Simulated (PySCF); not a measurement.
# A survey of $^{29}$Si NMR shifts

PySCF 2.14 calculation with geometry: GFN2-xTB and PBE0/pcSseg-1 with gauge-including orbitals; non-relativistic Hamiltonian, one computed conformer, isolated molecule, equivalent nuclei averaged.

Shieldings were converted by a linear fit to measured shifts: $^{29}$Si: δ = 279.94 − 0.822σ (rms 8.9 ppm, 72 shifts, 25.8 ppm with the 6 outliers that the fit left out vs TMS, solution or neat liquid). A few per cent of atoms miss by over 2 rms, more outside the fitted compound classes.

Question: Give the $^{29}$Si shifts of `CO[SiH](OC)N([SiH3])[SiH3]`, `C[C@H](F)C([SiH3])[SiH3]`, `CC[C@@H]1CC[C@@H]([SiH3])C1`, `CC[Si@H](F)[SiH2]C`.

Answer: 
| compound | environment | δ (ppm) |
| --- | --- | --- |
| [CH3:1][O:2][SiH:3]([O:4][CH3:5])[N:6]([SiH3:7])[SiH3:8] | Si3: silicon bonded to N, 2 O, H | -43.1 |
| [CH3:1][O:2][SiH:3]([O:4][CH3:5])[N:6]([SiH3:7])[SiH3:8] | Si7/8: silicon bonded to N, 3 H (×2) | -46.7 |
| [CH3:1][C@H:2]([F:3])[CH:4]([SiH3:5])[SiH3:6] | Si6: silicon bonded to C, 3 H | -65.0 |
| [CH3:1][C@H:2]([F:3])[CH:4]([SiH3:5])[SiH3:6] | Si5: silicon bonded to C, 3 H | -72.2 |
| CC[C@@H]1CC[C@@H]([SiH3])C1 | silicon bonded to C, 3 H | -63.5 |
| [CH3:1][CH2:2][Si@H:3]([F:4])[SiH2:5][CH3:6] | Si3: silicon bonded to C, F, Si, H | 20.2 |
| [CH3:1][CH2:2][Si@H:3]([F:4])[SiH2:5][CH3:6] | Si5: silicon bonded to C, Si, 2 H | -77.6 |

Question: Match the shifts -6.1, -30.1, -60.0 ppm to `FCCC([SiH3])[SiH3]`, `C/C=C/[SiH2]C(C)(C)C`, `C[SiH](C)n1ccc(C#N)n1`.

Answer: -6.1: C[SiH](C)n1ccc(C#N)n1 (silicon bonded to 2 C, N, H); -30.1: C/C=C/[SiH2]C(C)(C)C (silicon bonded to 2 C, 2 H); -60.0: FCCC([SiH3])[SiH3] (silicon bonded to C, 3 H).

Timing: 7 timed runs behind this (PBE0/pcSseg-1 NMR shielding; inputs of 17 to 24 atoms) needed 22 s to 2.2 min of wall time each (median 42 s), on one thread of various AMD EPYC, Arm Neoverse and Intel Xeon processors (where recorded). Some hosts were shared, so the times are rough.
